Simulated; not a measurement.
The cluster GeC₃. Total charge 0; triplet. Geometry PBE-D4/def2-TZVP; atoms count from 1.

```tsv
atom	x (Å)	y (Å)	z (Å)
Ge1	-0.641	1.499	0.509
C2	0.497	-1.164	-0.395
C3	0.713	0.178	-0.269
C4	-0.570	-0.514	0.155
```

At PBE0-D4/def2-TZVP a singlet of charge 0 lies 0.52 eV below the triplet, each at its own geometry. The structure comes from a short search, and lower isomers may exist.

**Question.** Estimate the Mulliken populations from the PBE0/def2-TZVP orbitals of the program.

**Answer.** 
```csv
atom,charge (e),spin (α − β)
Ge1,0.17,0.89
C2,-0.04,0.80
C3,-0.06,0.15
C4,-0.06,0.15
```
Mulliken values depend strongly on the basis.

**Question.** Where does the spin sit?

**Answer.** Summed by element: Ge 0.89, C 1.11, of 2 unpaired in all. Largest on single atoms: Ge1 0.89, C2 0.80, C3 0.15.

**Question.** And the Mayer bond orders between heavy atoms (over 0.3)?

**Answer.** Ge1–C3 0.74 (2.05 Å); Ge1–C4 0.74 (2.05 Å); C2–C3 1.47 (1.37 Å); C2–C4 1.47 (1.37 Å); C3–C4 0.94 (1.52 Å).
